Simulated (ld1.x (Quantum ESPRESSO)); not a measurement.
**Pseudopotential generation for Ti (Z = 22): ultrasoft, PBE, scalar-relativistic.**

Input for ld1.x (Quantum ESPRESSO) 7.5:

```
&input
   title='Ti', zed=22., rel=1, dft='PBE', iswitch=3,
   config='[Ar] 3d3 4s1 4p0',
   nld=3, rlderiv=4.10, eminld=-2.0, emaxld=5.0, deld=0.02
 /
 &inputp
   pseudotype=3, tm=.true., lloc=-1, rcloc=2.65,
   nlcc=.false.,
   file_pseudopw='Ti.UPF', file_wfcaegen='ae.wfc', file_wfcncgen='nc.wfc', file_beta='beta', file_chi='chi', file_wfcusgen='us.wfc'
 /
6
4S  1  0   1.00   0.00  2.15  2.95  0.0
4S  1  0   0.00   0.30  2.15  2.95  0.0
4P  2  1   0.00   0.00  3.30  3.80  0.0
4P  2  1   0.00   4.15  3.30  3.80  0.0
3D  3  2   3.00   0.00  1.30  1.65  0.0
3D  3  2   0.00   0.60  1.30  1.65  0.0
 &test
   configts(1)='3d3 4s1 4p0'
 /
```

Command:

```bash
ld1.x < Ti.in > Ti.out
```

Output (shortened: banner, matrices, multipoles, cross overlaps and the repeated all-electron block are left out):

```
Program LD1 v.7.5
     --------------------------- All-electron run ----------------------------

     Ti
     scalar relativistic calculation

     atomic number is 22.00
     dft =PBE   lsd =0 sic =0 latt =0  beta=0.20 tr2=1.0E-14
     Exchange-correlation= PBE
                           (   1   4   3   4   0   0   0)
     mesh =1177 r(mesh) = 100.37945 a.u. xmin = -7.00 dx = 0.01250
     1 Ry =  13.60569312 eV, c = 137.03599908

     n l     nl                  e(Ry)          e(Ha)          e(eV)
     1 0     1S 1( 2.00)      -357.6225      -178.8112     -4865.7016
     2 0     2S 1( 2.00)       -39.1879       -19.5939      -533.1784
     2 1     2P 1( 6.00)       -32.3802       -16.1901      -440.5546
     3 0     3S 1( 2.00)        -4.3601        -2.1800       -59.3221
     3 1     3P 1( 6.00)        -2.6242        -1.3121       -35.7047
     3 2     3D 1( 3.00)        -0.1408        -0.0704        -1.9151
     4 0     4S 1( 1.00)        -0.2741        -0.1370        -3.7289
     4 1     4P 1( 0.00)        -0.0821        -0.0411        -1.1172

     final scf error:  8.8E-15 reached in  39 iterations

     Etot =   -1707.049855 Ry,    -853.524927 Ha,  -23225.596471 eV

     Ekin =    1721.394137 Ry,     860.697069 Ha,   23420.760372 eV
     Encl =   -4063.158888 Ry,   -2031.579444 Ha,  -55282.092945 eV
     Eh   =     718.817227 Ry,     359.408613 Ha,    9780.006599 eV
     Exc  =     -84.102330 Ry,     -42.051165 Ha,   -1144.270497 eV

     normalization and overlap integrals

     s(1S/1S) =  1.000000  <r> =   0.0696  <r2> =    0.0065  r(max) =   0.0455
     s(2S/2S) =  1.000000  <r> =   0.3249  <r2> =    0.1248  r(max) =   0.2682
     s(2P/2P) =  1.000000  <r> =   0.2898  <r2> =    0.1036  r(max) =   0.2196
     s(3S/3S) =  1.000000  <r> =   1.0132  <r2> =    1.1860  r(max) =   0.8685
     s(3P/3P) =  1.000000  <r> =   1.0985  <r2> =    1.4266  r(max) =   0.9016
     s(3D/3D) =  1.000000  <r> =   1.9515  <r2> =    5.6027  r(max) =   1.0217
     s(4S/4S) =  1.000000  <r> =   3.7448  <r2> =   16.2852  r(max) =   3.0693
     s(4P/4P) =  1.000000  <r> =   5.4536  <r2> =   35.3577  r(max) =   4.1953

     ------------------------ End of All-electron run ------------------------

     --------------------- Generating US pseudopotential ---------------------

      Generating local potential from pseudized AE potential:
      Matching radius rcloc =   2.6500

      Local pseudo, rcloc= 2.675 Estimated cut-off energy=     3.36 Ry

      Wfc   4S  rcut= 2.136  Using Troullier-Martins method
      Wfc-us  4S rcutus= 2.956  Estimated cut-off energy=     5.03 Ry

      Wfc   4S  rcut= 2.136  Using Troullier-Martins method
      Wfc-us  4S rcutus= 2.956  Estimated cut-off energy=     6.02 Ry

      Wfc   4P  rcut= 3.267  Using Troullier-Martins method
      Wfc-us  4P rcutus= 3.796  Estimated cut-off energy=     5.11 Ry

      Wfc   4P  rcut= 3.267  Using Troullier-Martins method
      Wfc-us  4P rcutus= 3.796  Estimated cut-off energy=     7.71 Ry

      Wfc   3D  rcut= 1.296  Using Troullier-Martins method
      Wfc-us  3D rcutus= 1.664  Estimated cut-off energy=    41.02 Ry

      Wfc   3D  rcut= 1.296  Using Troullier-Martins method
      Wfc-us  3D rcutus= 1.664  Estimated cut-off energy=    45.42 Ry

     ------------------- End of pseudopotential generation -------------------

     Computing logarithmic derivative in   4.11742
     Computing logarithmic derivative in   4.11742
     Computing the partial wave expansion
     R is outside the sphere for l=    0 j= 0.00
     R is outside the sphere for l=    0 j= 0.00
     R is outside the sphere for l=    1 j= 0.00
     R is outside the sphere for l=    1 j= 0.00
     R is outside the sphere for l=    2 j= 0.00
     R is outside the sphere for l=    2 j= 0.00

     ---------------------- Testing the pseudopotential ----------------------

     Ti
     scalar relativistic calculation

     atomic number is 22.00   valence charge is  4.00
     dft =PBE   lsd =0 sic =0 latt =0  beta=0.20 tr2=1.0E-14
     mesh =1177 r(mesh) = 100.37945 xmin = -7.00 dx = 0.01250

     n l     nl             e AE (Ry)        e PS (Ry)    De AE-PS (Ry)
     3 2     3D   1( 3.00)       -0.14076       -0.14076        0.00000
     1 0     4S   1( 1.00)       -0.27407       -0.27407        0.00000
     2 1     4P   1( 0.00)       -0.08211       -0.08211        0.00000

     eps = 6.9E-15  iter =  8

     Etot =   -1707.049855 Ry,    -853.524927 Ha,  -23225.596471 eV
     Etotps =    -6.552810 Ry,      -3.276405 Ha,     -89.155520 eV

     Ekin =       8.800623 Ry,       4.400312 Ha,     119.738579 eV
     Encl =     -16.804288 Ry,      -8.402144 Ha,    -228.633979 eV
     Ehrt =       6.486177 Ry,       3.243088 Ha,      88.248928 eV
     Ecxc =      -2.180803 Ry,      -1.090402 Ha,     -29.671338 eV
     Epseu=      -2.854519 Ry,      -1.427260 Ha,     -38.837710 eV

     ---------------------- End of pseudopotential test ----------------------
```

Note: ghost state, extra bound levels that the all-electron valence spectrum of the same l lacks: p at -8.9 eV. A true bound ghost makes a file unfit for plane-wave use.

Generation and configuration tests took about 2.7 s on one core of a shared server CPU.
